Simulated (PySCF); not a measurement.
Geometry:
```json
{"atom": "C1", "x (Å)": "0.312", "y (Å)": "0.362", "z (Å)": "0.187"}
{"atom": "Ge2", "x (Å)": "0.878", "y (Å)": "-1.338", "z (Å)": "0.985"}
{"atom": "Ge3", "x (Å)": "0.517", "y (Å)": "0.348", "z (Å)": "-1.764"}
{"atom": "Ge4", "x (Å)": "-1.509", "y (Å)": "0.856", "z (Å)": "0.727"}
{"atom": "H5", "x (Å)": "0.987", "y (Å)": "1.143", "z (Å)": "0.577"}
{"atom": "H6", "x (Å)": "0.734", "y (Å)": "-1.281", "z (Å)": "2.519"}
{"atom": "H7", "x (Å)": "2.350", "y (Å)": "-1.626", "z (Å)": "0.625"}
{"atom": "H8", "x (Å)": "-0.002", "y (Å)": "-2.480", "z (Å)": "0.443"}
{"atom": "H9", "x (Å)": "0.121", "y (Å)": "1.718", "z (Å)": "-2.350"}
{"atom": "H10", "x (Å)": "1.979", "y (Å)": "0.040", "z (Å)": "-2.141"}
{"atom": "H11", "x (Å)": "-0.395", "y (Å)": "-0.735", "z (Å)": "-2.371"}
{"atom": "H12", "x (Å)": "-1.611", "y (Å)": "0.905", "z (Å)": "2.264"}
{"atom": "H13", "x (Å)": "-1.875", "y (Å)": "2.237", "z (Å)": "0.150"}
{"atom": "H14", "x (Å)": "-2.505", "y (Å)": "-0.192", "z (Å)": "0.192"}
```

Geometry: PBE0-D3(BJ)/def2-SVP; GIAO shifts from PySCF, gas phase, non-relativistic, averaged over equivalent atoms.

At PBE/pcSseg-1 (pcSseg-2 on Ge) (256 basis functions, 58 s wall time on 1 thread of an Arm Neoverse V2, shared host):
| atoms | δ (ppm) |
| --- | --- |
| C1 | -14.6 |
| H6/H7/H8/H9/H10/H11/H12/H13/H14 | 4.27 |
| H5 | -0.03 |

Shifts are taken against calculated references (same method and geometry level): TMS for $^{13}$C (σref 180.03) and $^{1}$H (σref 31.20).

**Question.** Predict the values at PBE0/pcSseg-1 (pcSseg-2 on Ge) on the same geometry.

**Answer.** 
```tsv
atoms	δ at PBE0/pcSseg-1 (pcSseg-2 on Ge)	change
C1	-19.9	-5.3
H6/H7/H8/H9/H10/H11/H12/H13/H14	4.17	-0.10
H5	-0.37	-0.34
```

Chemical shifts δ = σref − σ; $^{13}$C (σref 184.41) and $^{1}$H (σref 31.27) against TMS, all at this level.

The largest change is at C1 (carbon bonded to 3 Ge, H). Cost: 256 basis functions, 66 s wall time on 1 thread of an Arm Neoverse V2, shared host.

Relativistic effects, spin–orbit coupling among them, are left out; they matter for Ge and for the light atoms bonded to it.
